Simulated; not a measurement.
The gradient vanishes at this geometry of Al(Me)H (point group Cs).

```xyz
6

Al     0.1856     0.6063     1.2649
C      0.0082     0.0832    -0.6353
H      0.2049     0.8932    -1.3494
H     -1.0122    -0.2975    -0.8124
H      0.7031    -0.7467    -0.8493
H     -0.0896    -0.5384     2.3814
```
Charge 0, spin multiplicity 2.

Is this stationary point a minimum or a saddle point for PBE/def2-TZVP, unrestricted as run? Give the evidence from the Hessian.

Minimum. Vibrational wavenumbers (cm⁻¹): 112, 440, 510, 596, 732, 1146, 1381, 1395, 1748, 2948, 3020, 3064. At this point <S²> = 0.75.
